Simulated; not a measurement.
Species: the tellurium ion Te23+. Configuration: [Ar] 3d10 4s1 (the NIST ground configuration).

Method: non-relativistic Kohn-Sham, TPSS, spin-polarised, spherical densities, point nucleus; open shells are filled with parallel spins first (spin-orbit coupling, left out, can overturn this in heavy ions); meta-GGA in the generalised Kohn-Sham scheme; relativity is left out, which matters for an element this heavy; computed with a radial shooting solver on a logarithmic mesh with Libxc functionals.

Energy parts (eV):
part                       energy
total                 -173466.814
kinetic                173425.562
electron-nucleus      -390217.406
Hartree                 47337.034
exchange-correlation    -4012.004

Orbitals (lengths in bohr, moments of r in powers of bohr; <r^-3> diverges for s and p1/2; r(90%) holds 90 % of the orbital's charge):
orbital  occ.  eigenvalue (eV)  r(90%)      <r>     <r^2>  <r^-3>
1s up       1        -31139.68  0.0520  0.02923  0.001142       -
1s down     1        -31139.19  0.0520  0.02923  0.001142       -
2s up       1        -5249.761   0.193   0.1257   0.01856       -
2s down     1        -5249.411   0.193   0.1257   0.01856       -
2p up       3        -4970.195   0.173   0.1071   0.01395    4617
2p down     3        -4969.824   0.173   0.1071   0.01395    4616
3s up       1        -1562.843   0.483   0.3302    0.1242       -
3s down     1        -1561.998   0.482   0.3300    0.1240       -
3p up       3        -1445.950   0.478   0.3201    0.1183   887.2
3p down     3        -1445.110   0.477   0.3199    0.1181   888.0
3d up       5        -1232.260   0.451   0.2890   0.09813   145.1
3d down     5        -1231.537   0.450   0.2888   0.09793   145.2
4s up       1        -712.3997   0.965   0.6840    0.5242       -
4s down     0        -707.4696   0.963   0.6831    0.5228       -

The highest occupied level is 4s up at -712.40 eV. For comparison, the ionisation energy in NIST's Atomic Spectra Database is 746.1 eV (semi-empirical). In exact Kohn-Sham theory the highest level is minus the ionisation energy, but local and semilocal functionals leave it too shallow, through self-interaction and a potential that decays too fast; potentials with the right tail come closer. The density falls to 0.001 e/bohr^3 at r = 1.39 bohr.

The run behind this took 0.13 s (wall time) on one thread (processor not recorded).
